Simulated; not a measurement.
Reactions of C3H10O3Si, SMILES `CC[Si](O)(O)OC`.

Isolated molecules relaxed with PBE0-D4/def2-TZVP; ΔE leaves out vibrations. CBS: MP2 limit from def2 TZ/QZ plus the TZ coupled-cluster correction, frozen cores. This one scheme is used for every species. DFT in def2-TZVPP. Each species was taken in one conformer, which may not be the lowest.

```csv
reaction,ωB97X-V (kJ/mol),B2PLYP (kJ/mol),PBE0-D4 (kJ/mol),CCSD(T)/CBS(def2) (kJ/mol)
`CC[Si](O)(O)OC` + `[SiH3]O[SiH2][SiH3]` → `CO[Si](O)(O)O[SiH3]` + `CC[SiH2][SiH3]`,-29,-31,-32,-32
`CC[Si](O)(O)OC` + `BC[SiH2]O` → `CO[Si](O)(O)O` + `BC[SiH2]CC`,-13,-13,-16,-16
`CC[Si](O)(O)OC` + `NCN` → `CC[SiH](O)O` + `COC(N)N`,137,142,137,144
`CC[Si](O)(O)OC` + `N[Si]O` → `CO[Si](N)(O)O` + `CC[Si]O`,52,51,50,49
`CC[Si](O)(O)OC` + `OCF` → `CCOCF` + `CO[SiH](O)O`,65,62,72,69
`CC[Si](O)(O)OC` + `CCCC(C)C` → `CCCC(C)CCC` + `CO[SiH](O)O`,43,42,46,41
```

Largest T1 diagnostic: 0.014, for `N[Si]O`.

Wall times of runs on species here: PBE0-D4/def2-TZVP vibrational analysis (11 runs), 24 s to 3.3 min each. They ran on 2 to 4 threads of various AMD EPYC and Arm Neoverse processors (where recorded). Some shared hosts; development build.
